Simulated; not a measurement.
All-electron atom: Sc I in [Ar] 3d0.5 4s2 4p0.5 (fractional occupations, a model configuration).

Calculated with a radial shooting solver on a logarithmic mesh with Libxc functionals: non-relativistic Kohn-Sham, revPBE, spin-polarised, spherical densities, point nucleus; open shells are filled with parallel spins first.

Energy parts (eV):
part                      energy
total                 -20693.229
kinetic                20673.681
electron-nucleus      -48926.789
Hartree                 8612.391
exchange-correlation   -1052.512

Orbitals (lengths in bohr, moments of r in powers of bohr; r(90%) holds 90 % of the orbital's charge):
1s up: occ. 1; eigenvalue (eV) -4374.266; r(90%) 0.131
1s down: occ. 1; eigenvalue (eV) -4374.262; r(90%) 0.131
2s up: occ. 1; eigenvalue (eV) -473.0727; r(90%) 0.538
2s down: occ. 1; eigenvalue (eV) -472.9439; r(90%) 0.537
2p up: occ. 3; eigenvalue (eV) -391.0388; r(90%) 0.508
2p down: occ. 3; eigenvalue (eV) -390.9355; r(90%) 0.508
3s up: occ. 1; eigenvalue (eV) -57.6135; r(90%) 1.61
3s down: occ. 1; eigenvalue (eV) -57.1513; r(90%) 1.61
3p up: occ. 3; eigenvalue (eV) -36.6203; r(90%) 1.78
3p down: occ. 3; eigenvalue (eV) -36.1581; r(90%) 1.78
3d up: occ. 0.5; eigenvalue (eV) -5.7251; r(90%) 2.90
3d down: occ. 0; eigenvalue (eV) -5.2688; r(90%) 2.91
4s up: occ. 1; eigenvalue (eV) -5.1339; r(90%) 5.29
4s down: occ. 1; eigenvalue (eV) -4.7071; r(90%) 5.35
4p up: occ. 0.5; eigenvalue (eV) -2.1676; r(90%) 7.07
4p down: occ. 0; eigenvalue (eV) -1.7869; r(90%) 7.31

The highest occupied level is 4p up at -2.168 eV. The configuration is held as typed, so some empty levels lie below it. Spin moment in Bohr magnetons: 1. Summed over all electrons, <r^2> = 56.59 bohr^2, which gives a Langevin (diamagnetic) susceptibility term of -44.8 x 10^-6 cm^3/mol. The density falls to 0.001 e/bohr^3 at r = 5.11 bohr. The spin density at the nucleus is -0.0791 e/bohr^3 (1s -0.0059, 2s -0.1021, 3s 0.0144, 4s 0.0146), a Fermi contact field of -4.14 T. Virial ratio -V/T = 2.00095.

Timing: the run behind this needed 0.16 s of wall time on one thread (processor not recorded).
